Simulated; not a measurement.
A set of 12 reactions (substitution), with CCSD(T)/CBS values in kJ/mol:

| reaction | ΔE |
| --- | --- |
| `N[SiH2]C(=O)O` + CH₃OH → `COC(=O)O` + `N[SiH3]` | -17.4 |
| `CC(C)C(C)C(C)C` + `OC(O)[SeH]` → `COC(O)[SeH]` + `CC(C)CC(C)C` | 28.6 |
| `C#CC(C)F` + CH₃SH → `C#CSC` + `CCF` | 4.2 |
| `C=C(O)B(C)N` + CH₃SH → `C=C(O)SC` + `CBN` | 39.5 |
| `FC[SiH](S)Cl` + HCl → `S[SiH](Cl)CCl` + H–F | -50.7 |
| `FC(F)(Br)Br` + HBr → `FC(Br)(Br)Br` + H–F | 12.6 |
| `N=C(O)C=CF` + NH₃ → `N=C(N)O` + `C=CF` | 9.2 |
| `C[SiH2][SiH](F)[SiH3]` + `CB(O)F` → `COB(C)F` + `F[SiH]([SiH3])[SiH3]` | 101.0 |
| `FCC(F)(F)C(F)(F)F` + `O=CCO` → `O=CCOCF` + `FC(F)C(F)(F)F` | 21.8 |
| `C/N=C\B1C[SiH2]1` + HBr → `C/N=C\Br` + `B1C[SiH2]1` | 26.5 |
| `CCC[SiH2]O` + `[AlH2][SH]` → `CCC[S][AlH2]` + `O[SiH3]` | 47.6 |
| `C#CO[CH2][AlH][CH3]` + H–F → `C#COCF` + `[CH3][AlH2]` | 93.7 |

Program: an electronic-structure code. Geometries: PBE0-D4/def2-TZVP. ΔE: electronic, gas phase. CCSD(T)/CBS adds triple-zeta CCSD(T) − MP2 to the extrapolated MP2 energy (def2 sets, frozen cores). This one scheme is used for every species. Double bonds are as drawn, so ΔE can hold a change between cis and trans. DFT in def2-TZVPP. B3LYP here is the variant with VWN-RPA as its local correlation; programs differ in this. For Br, Se outer-core shells are correlated without core-valence functions, which leaves a few kJ/mol of doubt a bond. Scalar relativity is left out up to krypton. One conformer a species, not always the lowest.

Q: Give the mean, mean absolute and largest difference (level minus CCSD(T)/CBS, kJ/mol) for: PBE-D4, r2SCAN-D4, PBE0-D4, ωB97X-V, ωB97M-V, r2SCAN, PBE0, B3LYP, HF/def2-TZVPP, SCS-MP2/def2-TZVPP, CCSD/def2-TZVPP, HF/def2-QZVPP, MP2/def2-QZVPP, MP2/CBS(def2). (Best estimate.)

A: The calculation gave: 
| level | mean | mean absolute | largest |
| --- | --- | --- | --- |
| PBE-D4 | -1.4 | 5.0 | 10.7 |
| r2SCAN-D4 | -0.3 | 6.5 | 21.7 |
| PBE0-D4 | -0.7 | 4.6 | 14.1 |
| ωB97X-V | -1.3 | 7.8 | 21.3 |
| ωB97M-V | 0.7 | 5.2 | 18.4 |
| r2SCAN | -0.8 | 7.4 | 22.7 |
| PBE0 | -1.8 | 7.2 | 19.1 |
| B3LYP | -4.4 | 12.0 | -32.4 |
| HF/def2-TZVPP | -6.9 | 20.4 | -58.4 |
| SCS-MP2/def2-TZVPP | -3.0 | 3.7 | -10.6 |
| CCSD/def2-TZVPP | -0.1 | 6.5 | -15.0 |
| HF/def2-QZVPP | -6.9 | 20.4 | -57.9 |
| MP2/def2-QZVPP | -1.4 | 4.8 | -12.2 |
| MP2/CBS(def2) | -1.4 | 6.0 | -15.9 |

The largest T1 diagnostic in the set is 0.015, for `N[SiH2]C(=O)O` (customary mark 0.02).

CCSD(T)/CBS is a level of theory with its own doubt, and the functionals carry their triple-zeta basis error, so these figures describe this set and don't rank the functionals.

Wall-clock times of runs on species here (2 to 26 atoms): PBE-D4/def2-TZVPP single point (44 runs), 0.2 to 8 s each on 2 to 6 threads, plus one NVIDIA H100 GPU for 4 of the runs; wB97X-V/def2-TZVPP single point (44 runs), 0.4 to 15 s each on 2 to 6 threads, plus one NVIDIA H100 GPU for 4 of the runs; MP2/def2-QZVPP single point (34 runs), 3.6 to 46 s each on 2 to 6 threads, plus one NVIDIA H100 GPU for 4 of the runs; PBE0-D4/def2-TZVP vibrational analysis (30 runs), 1.2 s to 3.2 min each on 2 to 4 threads, plus one NVIDIA H100 GPU for one of the runs. They ran on various AMD EPYC, Arm Neoverse and Intel Xeon processors (where recorded). Some hosts and some GPUs were shared with other jobs. The program was a development build.
